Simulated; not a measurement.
Al(PMe2H)F3 (C2H7AlF3P), relaxed as a singlet with RKS PBE0-D4/def2-SVP, starting from the GFN2-xTB geometry. Force threshold 0.02 eV/Å.

Start:

| atom | x (Å) | y (Å) | z (Å) |
| --- | --- | --- | --- |
| Al1 | 1.409 | -0.521 | 1.626 |
| P2 | 0.331 | 0.349 | -0.363 |
| C3 | -0.310 | -0.999 | -1.410 |
| C4 | -1.156 | 1.300 | 0.090 |
| H5 | 0.900 | 1.181 | -1.319 |
| H6 | 0.524 | -1.537 | -1.857 |
| H7 | -0.963 | -0.617 | -2.193 |
| H8 | -0.863 | -1.693 | -0.777 |
| H9 | -1.744 | 0.704 | 0.788 |
| H10 | -0.858 | 2.217 | 0.593 |
| H11 | -1.758 | 1.538 | -0.785 |
| F12 | 0.093 | -1.407 | 2.110 |
| F13 | 1.713 | 0.857 | 2.483 |
| F14 | 2.683 | -1.372 | 1.014 |

```json
{"step": "1", "energy (eV)": "-26201.8070", "largest force component (eV/Å)": "0.795", "SCF passes": "15"}
{"step": "2", "energy (eV)": "-26201.8578", "largest force component (eV/Å)": "0.339", "SCF passes": "18"}
{"step": "3", "energy (eV)": "-26201.8779", "largest force component (eV/Å)": "0.132", "SCF passes": "18"}
{"step": "4", "energy (eV)": "-26201.8801", "largest force component (eV/Å)": "0.034", "SCF passes": "20"}
{"step": "5", "energy (eV)": "-26201.8812", "largest force component (eV/Å)": "0.038", "SCF passes": "20"}
{"step": "6", "energy (eV)": "-26201.8815", "largest force component (eV/Å)": "0.036", "SCF passes": "20"}
{"step": "7", "energy (eV)": "-26201.8815", "largest force component (eV/Å)": "0.015", "SCF passes": "12"}
```

Force components are those of the run's own axes.

End:

Cartesian coordinates in Å:
```
Al 1.4006 -0.4857 1.5674
P 0.3069 0.3768 -0.4160
C -0.2963 -1.0253 -1.4090
C -1.1648 1.3085 0.1154
H 0.9391 1.2272 -1.3560
H 0.5646 -1.5664 -1.8271
H -0.9687 -0.7090 -2.2183
H -0.8223 -1.7001 -0.7177
H -1.7137 0.6631 0.8170
H -0.8414 2.2074 0.6595
H -1.8113 1.5909 -0.7270
F -0.0141 -1.3149 1.9467
F 1.7392 0.8459 2.5118
F 2.6823 -1.4184 1.0532
```

By distances, no bond broke or formed. The bond that changes most is P2–H5, from 1.39 to 1.42 Å (atoms count from 1).

No frequencies were taken in this run, so the end may be a saddle point.

Hardware: 4 threads of Intel Xeon on a shared host. Wall time 29 s.
